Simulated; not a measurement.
Np, 93 electrons, occupied as [Rn] 5f4 6d1 7s2.

Calculated with a radial shooting solver on a logarithmic mesh with Libxc functionals: Dirac Kohn-Sham, LDA (Slater exchange, Perdew-Wang correlation), spin-unpolarised, spherical densities, point nucleus; open shells fill j = l - 1/2 first.

Energy parts (eV):
total: -785458.74
kinetic: 969637.04
electron-nucleus: -2034712.49
Hartree: 292511.30
exchange-correlation: -12894.58

Orbitals (lengths in bohr, moments of r in powers of bohr):
orbital  occ.  eigenvalue (eV)      <r^2>  small-component weight
1s1/2       2        -118850.8  0.0002537                1.31e-01
2s1/2       2        -22288.64   0.003732                3.09e-02
2p1/2       2        -21499.32   0.002566                3.10e-02
2p3/2       4        -17461.35   0.003731                2.61e-02
3s1/2       2        -5645.911    0.02416                1.06e-02
3p1/2       2        -5287.493    0.02168                1.06e-02
3p3/2       4        -4354.511    0.02780                9.12e-03
3d3/2       4        -3789.551    0.02082                9.02e-03
3d5/2       6        -3601.382    0.02245                8.66e-03
4s1/2       2        -1447.301     0.1118                3.87e-03
4p1/2       2        -1285.556     0.1114                3.77e-03
4p3/2       4        -1040.709     0.1389                3.20e-03
4d3/2       4        -783.9060     0.1378                3.00e-03
4d5/2       6        -739.0485     0.1465                2.86e-03
4f5/2       6        -401.0369     0.1392                2.52e-03
4f7/2       8        -389.2351     0.1435                2.47e-03
5s1/2       2        -323.8633     0.4769                1.26e-03
5p1/2       2        -260.4722     0.5172                1.17e-03
5p3/2       4        -201.3748     0.6457                9.70e-04
5d3/2       4        -108.8139     0.8150                7.74e-04
5d5/2       6        -100.0420     0.8703                7.30e-04
5f5/2       4          -4.4337      2.485                3.24e-04
5f7/2       0          -3.4800      2.707                3.06e-04
6s1/2       2         -49.5479      2.316                3.08e-04
6p1/2       2         -31.1293      2.921                2.45e-04
6p3/2       4         -21.5028      3.907                1.84e-04
6d3/2       1          -2.6242      11.81                6.44e-05
6d5/2       0          -2.1157      13.74                5.53e-05
7s1/2       2          -4.4046      18.00                3.74e-05
7p1/2       0          -1.6585      31.99                1.99e-05
7p3/2       0          -1.0410      44.59                1.42e-05

The highest occupied level is 6d3/2 at -2.624 eV. The configuration is held as typed, so some empty levels lie below it. For comparison, the ionisation energy in NIST's Atomic Spectra Database is 6.266 eV (measured). In exact Kohn-Sham theory the highest level is minus the ionisation energy, but local and semilocal functionals leave it too shallow, through self-interaction and a potential that decays too fast; potentials with the right tail come closer.

Run on one thread of a shared host, so times are rough (Arm Neoverse N1): 0.34 s of CPU time, 0.34 s wall, 15 iterations on 2728 mesh points.

Beside tabulated values, note that spin-unpolarised runs miss the spin-polarisation part of the exchange energy of open shells.
